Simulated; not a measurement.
Values are calculated unless marked as measured or tabulated.
Neutral livermorium, configuration [Rn] 5f14 6d10 7p4 6f2 (a chosen configuration; the ground configuration is not known).

Level of theory: Dirac Kohn-Sham, BLYP, spin-unpolarised, spherical densities, finite nucleus; open shells are shared between the two j in proportion to 2j + 1; Fermi nuclear charge, rms radius 6.12 fm (estimated from 0.836 A^(1/3) + 0.57 fm) (a radial shooting solver on a logarithmic mesh with Libxc functionals).

Energy parts (hartree):
total: -52239.2053
kinetic: 77912.1327
electron-nucleus: -147678.0823
Hartree: 18285.0174
exchange-correlation: -758.2731

Orbitals (lengths in bohr, moments of r in powers of bohr; r(max) is where P^2 peaks):
orbital	occ.	eigenvalue (hartree)	r(max)	small-component weight
1s1/2	2	-7754.437	0.004763	2.26e-01
2s1/2	2	-1604.741	0.03223	5.63e-02
2p1/2	2	-1570.736	0.02032	5.74e-02
2p3/2	4	-1081.191	0.03314	4.19e-02
3s1/2	2	-434.2006	0.09351	1.98e-02
3p1/2	2	-416.1099	0.08445	2.00e-02
3p3/2	4	-296.9979	0.1091	1.54e-02
3d3/2	4	-267.2516	0.08219	1.53e-02
3d5/2	6	-247.9001	0.08808	1.44e-02
4s1/2	2	-126.8475	0.2075	7.80e-03
4p1/2	2	-117.6470	0.2012	7.77e-03
4p3/2	4	-83.30469	0.2460	5.99e-03
4d3/2	4	-68.71351	0.2320	5.75e-03
4d5/2	6	-63.40322	0.2432	5.41e-03
4f5/2	6	-44.30985	0.1976	5.05e-03
4f7/2	8	-42.72908	0.2023	4.90e-03
5s1/2	2	-34.66214	0.4116	3.02e-03
5p1/2	2	-30.41808	0.4134	2.93e-03
5p3/2	4	-20.31980	0.4962	2.20e-03
5d3/2	4	-14.06707	0.5097	1.95e-03
5d5/2	6	-12.67707	0.5321	1.81e-03
6s1/2	2	-7.42307	0.8032	9.58e-04
6p1/2	2	-5.79995	0.8355	8.65e-04
5f5/2	6	-5.21242	0.5618	1.38e-03
5f7/2	8	-4.89871	0.5736	1.33e-03
6p3/2	4	-3.48769	1.022	5.77e-04
6d3/2	4	-1.54515	1.177	3.89e-04
6d5/2	6	-1.33264	1.242	3.45e-04
7s1/2	0	-1.18826	1.719	2.02e-04
7p1/2	1.33333	-0.76719	1.915	1.53e-04
7p3/2	2.66667	-0.44905	2.468	8.88e-05
7d3/2	0	-0.11711	3.713	3.23e-05
7d5/2	0	-0.10368	3.975	2.83e-05
6f5/2	0.857143	-0.01279	6.671	1.11e-05
6f7/2	1.14286	-0.01189	7.627	9.04e-06

The highest occupied level is 6f7/2 at -0.324 eV. The configuration is held as typed, so some empty levels lie below it. Summed over all electrons, <r^2> = 299.6 bohr^2, which gives a Langevin (diamagnetic) susceptibility term of -237 x 10^-6 cm^3/mol. The density falls to 0.001 e/bohr^3 at r = 4.83 bohr.

Cost: the run behind this took 0.34 s of wall time on one thread (processor not recorded).
